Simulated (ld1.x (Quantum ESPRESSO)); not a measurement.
**Scattering properties, TM potential for francium**

* Element: Fr
* Generator: ld1.x (Quantum ESPRESSO) 7.5
* Type: norm-conserving Troullier–Martins (Kleinman–Bylander form)
* Functional: LDA (PZ)
* Relativity: scalar-relativistic
* Frozen core: [Rn]
* Valence charge: 1
* Reference configuration: 6d0 7s1 7p0
* Partial waves: 7p (bound, empty): rc 4.20 bohr; 6d (bound, empty): rc 4.20 bohr; 7s (bound): rc 4.20 bohr
* Local potential: the s channel
* Core correction: Bessel-smoothed model core inside 2.20 bohr

The phase is arctan(r·u′/u) with u = r·R(r), unwrapped; energies in Ry, scanned from -2 to 5 Ry. A pole is an energy at which the radial function vanishes at the test radius. The pseudo phase is shifted by a multiple of π to meet the all-electron one at the reference energy, and phase errors are pseudo minus all-electron; the curves can meet again beyond the range given. Levels narrower than the energy grid can be missing from the lists of poles.

Problem. For each channel, where are the poles, and over which energies does the pseudopotential scatter like the atom?

Solution.

```csv
channel,radius (bohr),reference energy (Ry),"poles, all-electron","poles, pseudo",unbroken range about the reference energy with phases within 0.05 rad,phase error 1 Ry above the reference energy (rad)
s,4.55,-0.17,"0.65, 3.84","0.58, 2.33, 4.68",below 0.9,-0.040
p,4.55,-0.05,"-0.86, 1.43, 4.88","0.95, 4.90",-0.6 to 0.1,-0.133
d,4.55,-0.02,"0.42, 2.78","0.44, 3.41",below 0.9,+0.067
```

Note: ghost state, extra bound levels that the all-electron valence spectrum of the same l lacks: p at -49.9 eV. A true bound ghost makes a file unfit for plane-wave use.

Phases in the p channel:

```json
{"E (Ry)": "-2.00", "all-electron": "1.401", "pseudo": "-1.720"}
{"E (Ry)": "-1.76", "all-electron": "1.386", "pseudo": "-1.730"}
{"E (Ry)": "-1.52", "all-electron": "1.364", "pseudo": "-1.743"}
{"E (Ry)": "-1.28", "all-electron": "1.327", "pseudo": "-1.758"}
{"E (Ry)": "-1.04", "all-electron": "1.181", "pseudo": "-1.777"}
{"E (Ry)": "-0.80", "all-electron": "-1.686", "pseudo": "-1.804"}
{"E (Ry)": "-0.56", "all-electron": "-1.807", "pseudo": "-1.843"}
{"E (Ry)": "-0.32", "all-electron": "-1.896", "pseudo": "-1.909"}
{"E (Ry)": "-0.08", "all-electron": "-2.047", "pseudo": "-2.047"}
{"E (Ry)": "0.16", "all-electron": "-2.469", "pseudo": "-2.525"}
{"E (Ry)": "0.40", "all-electron": "-3.705", "pseudo": "-4.029"}
{"E (Ry)": "0.64", "all-electron": "-4.350", "pseudo": "-4.532"}
{"E (Ry)": "0.88", "all-electron": "-4.547", "pseudo": "-4.685"}
{"E (Ry)": "1.12", "all-electron": "-4.640", "pseudo": "-4.770"}
{"E (Ry)": "1.36", "all-electron": "-4.699", "pseudo": "-4.839"}
{"E (Ry)": "1.60", "all-electron": "-4.744", "pseudo": "-4.917"}
{"E (Ry)": "1.84", "all-electron": "-4.786", "pseudo": "-5.034"}
{"E (Ry)": "2.08", "all-electron": "-4.833", "pseudo": "-5.278"}
{"E (Ry)": "2.32", "all-electron": "-4.898", "pseudo": "-6.025"}
{"E (Ry)": "2.56", "all-electron": "-5.015", "pseudo": "-7.095"}
{"E (Ry)": "2.80", "all-electron": "-5.342", "pseudo": "-7.469"}
{"E (Ry)": "3.04", "all-electron": "-6.670", "pseudo": "-7.613"}
{"E (Ry)": "3.28", "all-electron": "-7.445", "pseudo": "-7.688"}
{"E (Ry)": "3.52", "all-electron": "-7.636", "pseudo": "-7.735"}
{"E (Ry)": "3.76", "all-electron": "-7.718", "pseudo": "-7.767"}
{"E (Ry)": "4.00", "all-electron": "-7.765", "pseudo": "-7.792"}
{"E (Ry)": "4.24", "all-electron": "-7.797", "pseudo": "-7.812"}
{"E (Ry)": "4.48", "all-electron": "-7.822", "pseudo": "-7.829"}
{"E (Ry)": "4.72", "all-electron": "-7.842", "pseudo": "-7.844"}
{"E (Ry)": "4.96", "all-electron": "-7.860", "pseudo": "-7.858"}
```

Cost: the calculation behind this took 2.8 s of wall time on one thread (processor not recorded).
